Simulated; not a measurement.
Cm XVI, configuration [Hg] 5f1.

All-electron calculation, scalar-relativistic Kohn-Sham, PBE, spin-polarised, spherical densities, finite nucleus; open shells are filled with parallel spins first (spin-orbit coupling, left out, can overturn this in heavy ions); Fermi nuclear charge, rms radius 5.8153 fm. Program: a radial shooting solver on a logarithmic mesh with Libxc functionals.

Energy parts (eV):
total: -847295.77
kinetic: 1014230.18
electron-nucleus: -2138229.34
Hartree: 290285.94
exchange-correlation: -13582.55

Orbitals (lengths in bohr, moments of r in powers of bohr; r(max) is where P^2 peaks; r(90%) holds 90 % of the orbital's charge):
| orbital | occ. | eigenvalue (eV) | <r^4> | r(90%) | r(max) |
|---|---|---|---|---|---|
| 1s up | 1 | -128979.2 | 1.558e-07 | 0.0238 | 0.007511 |
| 1s down | 1 | -128979.2 | 1.558e-07 | 0.0238 | 0.007511 |
| 2s up | 1 | -24746.44 | 0.00002087 | 0.0841 | 0.04519 |
| 2s down | 1 | -24746.44 | 0.00002087 | 0.0841 | 0.04519 |
| 2p up | 3 | -20302.63 | 0.00001985 | 0.0830 | 0.03909 |
| 2p down | 3 | -20302.62 | 0.00001985 | 0.0830 | 0.03909 |
| 3s up | 1 | -6543.539 | 0.0007337 | 0.204 | 0.1282 |
| 3s down | 1 | -6543.338 | 0.0007337 | 0.204 | 0.1282 |
| 3p up | 3 | -5321.816 | 0.0009038 | 0.215 | 0.1321 |
| 3p down | 3 | -5321.605 | 0.0009038 | 0.215 | 0.1321 |
| 3d up | 5 | -4327.606 | 0.0007018 | 0.203 | 0.1082 |
| 3d down | 5 | -4327.441 | 0.0007018 | 0.203 | 0.1082 |
| 4s up | 1 | -1913.080 | 0.01444 | 0.427 | 0.2848 |
| 4s down | 1 | -1912.958 | 0.01444 | 0.427 | 0.2848 |
| 4p up | 3 | -1513.973 | 0.02044 | 0.466 | 0.3063 |
| 4p down | 3 | -1513.871 | 0.02044 | 0.466 | 0.3063 |
| 4d up | 5 | -1135.586 | 0.02525 | 0.494 | 0.3088 |
| 4d down | 5 | -1135.470 | 0.02524 | 0.494 | 0.3089 |
| 4f up | 7 | -744.0336 | 0.02675 | 0.502 | 0.2657 |
| 4f down | 7 | -743.8437 | 0.02672 | 0.502 | 0.2657 |
| 5s up | 1 | -640.2324 | 0.2348 | 0.854 | 0.5830 |
| 5s down | 1 | -639.5837 | 0.2342 | 0.853 | 0.5827 |
| 5p up | 3 | -511.5266 | 0.3722 | 0.960 | 0.6473 |
| 5p down | 3 | -510.6997 | 0.3713 | 0.959 | 0.6470 |
| 5d up | 5 | -380.3615 | 0.6294 | 1.10 | 0.7177 |
| 5d down | 5 | -379.3919 | 0.6284 | 1.10 | 0.7171 |
| 5f up | 1 | -252.3402 | 1.395 | 1.35 | 0.8288 |
| 5f down | 0 | -251.2956 | 1.399 | 1.35 | 0.8280 |
| 6s up | 1 | -286.1684 | 2.960 | 1.60 | 1.135 |
| 6s down | 1 | -285.2300 | 2.974 | 1.61 | 1.135 |
| 6p up | 0 | -241.6684 | 4.728 | 1.80 | 1.279 |
| 6p down | 0 | -240.8981 | 4.755 | 1.81 | 1.280 |
| 7s up | 0 | -164.8323 | 21.98 | 2.63 | 1.979 |
| 7s down | 0 | -164.4139 | 22.10 | 2.63 | 1.981 |

The highest occupied level is 5f up at -252.34 eV. Summed over all electrons, <r^2> = 18.82 bohr^2, which gives a Langevin (diamagnetic) susceptibility term of -14.9 x 10^-6 cm^3/mol. The density falls to 0.001 e/bohr^3 at r = 2.20 bohr. The electron density at the nucleus is 9.653e+06 e/bohr^3 (large components only). Spin moment in Bohr magnetons: 1. The spin density at the nucleus is -8.50 e/bohr^3 (1s 0.10, 2s -0.80, 3s -5.81, 4s 5.33, 5s -21.12, 6s 13.82).

Cost: the run behind this took 0.3 s of wall time on one thread (processor not recorded).
